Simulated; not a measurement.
Ar I, configuration [Ne] 3s2 3p5.5 4s0.5 (fractional occupations, a model configuration).

All-electron calculation, Dirac Kohn-Sham, PBEsol, spin-unpolarised, spherical densities, finite nucleus; open shells fill j = l - 1/2 first; Fermi nuclear charge, rms radius 3.4274 fm. Program: a radial shooting solver on a logarithmic mesh with Libxc functionals.

Energy parts (eV):
total: -14375.411
kinetic: 14460.069
electron-nucleus: -34274.024
Hartree: 6252.137
exchange-correlation: -813.594

Orbitals (lengths in bohr, moments of r in powers of bohr; <r^-3> diverges for s and p1/2):
\begin{tabular}{lrrrr}
orbital & occ. & eigenvalue (eV) & <r^-3> & small-component weight \\ \hline
1s1/2 & 2 & -3119.431 & - & 4.11e-03 \\
2s1/2 & 2 & -300.5156 & - & 6.60e-04 \\
2p1/2 & 2 & -235.2243 & - & 6.39e-04 \\
2p3/2 & 4 & -232.9937 & 125.1 & 6.34e-04 \\
3s1/2 & 2 & -27.6733 & - & 1.12e-04 \\
3p1/2 & 2 & -13.5690 & - & 8.61e-05 \\
3p3/2 & 3.5 & -13.3821 & 10.56 & 8.53e-05 \\
4s1/2 & 0.5 & -1.4655 & - & 6.05e-06 \\
4p1/2 & 0 & -0.4645 & - & 2.54e-06 \\
4p3/2 & 0 & -0.4613 & 0.1874 & 2.53e-06 \\
\end{tabular}

The highest occupied level is 4s1/2 at -1.465 eV. The density falls to 0.001 e/bohr^3 at r = 3.81 bohr. The electron density at the nucleus is 4325 e/bohr^3.

The run behind this needed 0.13 s (wall time) on one thread (processor not recorded).
